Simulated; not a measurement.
Reactions of `N[Si](O)(Cl)Br`.

Calculated with an electronic-structure code (gas phase, PBE0-D4/def2-TZVP geometries, no zero-point term in ΔE). CCSD(T)/CBS adds triple-zeta CCSD(T) − MP2 to the extrapolated MP2 energy (def2 sets, frozen cores). This one scheme is used for every species. Elements past krypton have def2 core potentials. For Br, Ge, I, In, Sb outer-core shells are correlated without core-valence functions, which leaves a few kJ/mol of doubt a bond. Scalar relativity is left out up to krypton. Each species was taken in one conformer, which may not be the lowest.

**Question.** Order these by ΔE at CCSD(T)/CBS, lowest first. (An estimate is asked.)
A. `N[Si](O)(Cl)Br` + `N[Si]Br` → `O[Si](Cl)(Br)Br` + `N[Si]N`
B. `N[Si](O)(Cl)Br` + `[OH][GeH]` → `N[SiH](O)Cl` + `[OH][Ge][Br]`
C. `N[Si](O)(Cl)Br` + `[SbH2][I]` → `N[Si](O)(Cl)[SbH2]` + `BrI`
D. `N[Si](O)(Cl)Br` + `C[CH2][In]([NH2])[Cl]` → `N[Si](N)(O)Br` + `C[CH2][In]([Cl])[Cl]`
E. `N[Si](O)(Cl)Br` + `C[S][Ge][F]` → `O[Si](F)(Cl)Br` + `C[S][Ge][NH2]`
F. `N[Si](O)(Cl)Br` + `C[N](C)[InH][OH]` → `O[SiH](Cl)Br` + `C[N](C)[In]([NH2])[OH]`
G. `N[Si](O)(Cl)Br` + `CCC(C)=O` → `CC[Si](N)(O)Cl` + `CC(=O)Br`
H. `N[Si](O)(Cl)Br` + `BC` → `C[Si](N)(O)Br` + `BCl`

**Answer.** D (-0.83 eV), B (-0.67 eV), E (-0.31 eV), H (-0.04 eV), A (+0.27 eV), F (+0.72 eV), G (+0.93 eV), C (+2.01 eV).

Largest T1 diagnostic: 0.016, for `C[N](C)[InH][OH]`.

Wall-clock times of runs on species here: PBE0-D4/def2-TZVP vibrational analysis (22 runs), 3.1 s to 3.6 min each. They ran on 2 to 4 threads of various AMD EPYC, Arm Neoverse and Intel Xeon processors (where recorded), plus one NVIDIA H100 GPU for 5 of the runs. Some shared hosts and GPUs; development build.
